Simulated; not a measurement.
Program: an electronic-structure code.

input.yaml

```yaml
crystal:
  periodic: [false, false, false]
  atoms:
    - { symbol: Ge, position_ang: [0.259634, 0.0, 0.101378] }
    - { symbol: F, position_ang: [0.333137, 0.0, 1.868054] }
    - { symbol: H, position_ang: [1.725904, 0.0, -0.407902] }
    - { symbol: H, position_ang: [-0.501338, 1.286985, -0.315215] }
    - { symbol: H, position_ang: [-0.501338, -1.286985, -0.315215] }
basis:
  gaussian: { orbitals: def2-SVP }
hamiltonian:
  xc: blyp
neb:
  order_check: false
  images: 7
  f_tol: 0.05
  max_iterations: 8
  final_atoms:
    - { symbol: Ge, position_ang: [0.02354952, 0.0, -0.77208919] }
    - { symbol: F, position_ang: [1.19065224, 0.0, 1.30211114] }
    - { symbol: H, position_ang: [2.03845861, 0.0, 0.88599188] }
    - { symbol: H, position_ang: [-0.96833068, 1.157904, -0.24245692] }
    - { symbol: H, position_ang: [-0.96833068, -1.157904, -0.24245692] }
  initial_path:
    images:
      - { positions_ang: [[0.259634, 0.0, 0.101378], [0.333137, 0.0, 1.868054], [1.725904, 0.0, -0.407902], [-0.501338, 1.286985, -0.315215], [-0.501338, -1.286985, -0.315215]] }
      - { positions_ang: [[0.19486742, 0.0, 0.07583349], [0.51829673, 0.0, 1.78670871], [1.71877093, 0.0, -0.19901019], [-0.55796804, 1.28143875, -0.366216], [-0.55796804, -1.28143875, -0.366216]] }
      - { positions_ang: [[0.13010084, 0.0, 0.05028898], [0.70345646, 0.0, 1.70536341], [1.71163787, 0.0, 0.00988162], [-0.61459808, 1.2758925, -0.41721701], [-0.61459808, -1.2758925, -0.41721701]] }
      - { positions_ang: [[0.06533426, 0.0, 0.02474447], [0.8886162, 0.0, 1.62401812], [1.7045048, 0.0, 0.21877343], [-0.67122813, 1.27034625, -0.46821801], [-0.67122813, -1.27034625, -0.46821801]] }
      - { positions_ang: [[0.00056768, 0.0, -0.00080004], [1.07377593, 0.0, 1.54267283], [1.69737173, 0.0, 0.42766524], [-0.72785817, 1.2648, -0.51921901], [-0.72785817, -1.2648, -0.51921901]] }
      - { positions_ang: [[0.00631314, 0.0, -0.19362233], [1.10299501, 0.0, 1.48253241], [1.78264345, 0.0, 0.5422469], [-0.7879763, 1.238076, -0.45002849], [-0.7879763, -1.238076, -0.45002849]] }
      - { positions_ang: [[0.0120586, 0.0, -0.38644462], [1.13221409, 0.0, 1.42239199], [1.86791517, 0.0, 0.65682856], [-0.84809443, 1.211352, -0.38083796], [-0.84809443, -1.211352, -0.38083796]] }
      - { positions_ang: [[0.01780406, 0.0, -0.57926691], [1.16143316, 0.0, 1.36225157], [1.95318689, 0.0, 0.77141022], [-0.90821256, 1.184628, -0.31164744], [-0.90821256, -1.184628, -0.31164744]] }
      - { positions_ang: [[0.02354952, 0.0, -0.77208919], [1.19065224, 0.0, 1.30211114], [2.03845861, 0.0, 0.88599188], [-0.96833068, 1.157904, -0.24245692], [-0.96833068, -1.157904, -0.24245692]] }
  n_images: 5
```

Launched with:

```bash
$ dft run input.yaml --threads 1 --pin off --max-ram 2048MiB --backend cpu --events-out ev --progress --plain --runs-dir out
```

Does this input run?

The input was rejected before any iteration.

```
Error: YAML parse error: error: line 35 column 3: unknown field `n_images`, expected one of images, spring, climbing, order_check, relax_end_points, f_tol, exx_force_gate, max_iterations, max_displacement, density_extrapolation, optimiser, initial_path, freeze_fraction, magnetization_jump, magnetization_bend, levels_near_fermi, parallel_images, constraints, final_atoms
  --> <input>:35:3
   |
33 |       - { positions_ang: [[0.01780406, 0.0, -0.57926691], [1.161433…
34 |       - { positions_ang: [[0.02354952, 0.0, -0.77208919], [1.190652…
35 |   n_images: 5
   |   ^ unknown field `n_images`, expected one of images, spring, climbing, order_check, relax_end_points, f_tol, exx_force_gate, max_iterations, max_displacement, density_extrapolation, optimiser, initial_path, freeze_fraction, magnetization_jump, magnetization_bend, levels_near_fermi, parallel_images, constraints, final_atoms
```

Cost: the BLYP/def2-SVP path search behind this (5 atoms in its input) lasted 0.02 s of wall time on one thread of Intel Xeon 6975P-C (Granite Rapids). The host was shared with other jobs. The program was a development build.
